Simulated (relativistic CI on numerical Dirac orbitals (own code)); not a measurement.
Radial parameters of Rf22+

Calculated at this level of theory: Dirac-Coulomb-Breit CI, separate exchange-only KLI orbitals for each configuration, model QED (radiative potential, 1s self-energy scaled to tabulated hydrogen-like ionisation energies), unscaled Slater integrals (own radial code, finite nucleus).

Slater integrals F^k, G^k are unscaled and averaged over j, outside the closed core [Xe] 4f14; ζ comes from projecting the Hamiltonian with its Breit term on Σ l·s of the shell.

- 5d10 5f2 6s2: F^2(5f,5f) = 142790, F^4(5f,5f) = 97026, F^6(5f,5f) = 72925, ζ(5f) = 10333 cm⁻¹; <r>(5f) = 0.7194, <r^2>(5f) = 0.5881 (bohr units).
- 5d10 5f3 6s: F^2(5f,5f) = 142320, F^4(5f,5f) = 96701, F^6(5f,5f) = 72671, ζ(5f) = 10179, G^3(5f,6s) = 54409 cm⁻¹; <r>(5f) = 0.7221, <r^2>(5f) = 0.5924, <r>(6s) = 0.945, <r^2>(6s) = 0.9897 (bohr units).
- 5d10 5f2 6s 6p: F^2(5f,5f) = 143040, F^4(5f,5f) = 97206, F^6(5f,5f) = 73069, ζ(5f) = 10484, G^3(5f,6s) = 54105, F^2(5f,6p) = 93391, G^2(5f,6p) = 40588, G^4(5f,6p) = 34542, G^1(6s,6p) = 123170, ζ(6p) = 244490 cm⁻¹; <r>(5f) = 0.7181, <r^2>(5f) = 0.5859, <r>(6s) = 0.9427, <r^2>(6s) = 0.9849, <r>(6p) = 1.047, <r^2>(6p) = 1.22 (bohr units).

Averages of the first 10 configurations, taken without configuration mixing, which lowers the lowest level and can move excited configurations by several eV; other configurations of the list can lie among them:

```csv
Configuration,Parity,States,Average energy above the lowest level (eV)
5d10 5f2 6s2,even,91,6.8
5d10 5f3 6s,odd,728,21.5
5d10 5f2 6s 6p,odd,1092,72.8
5d10 5f 6s2 6p,even,84,58.5
5d10 5f2 6s 6d,even,1820,150.6
5d10 5f 6s 6p2,odd,420,126.7
5d10 5f 6s2 5g,odd,252,170.0
5d9 5f3 6s2,odd,3640,183.3
5d10 5f3 6d,odd,3640,165.4
5d10 5f 6s2 6d,odd,140,138.3
```

The run behind this took 3.9 s of wall time on one thread of Intel Xeon Platinum 8259CL (Skylake/Cascade Lake). The host was shared with other jobs.
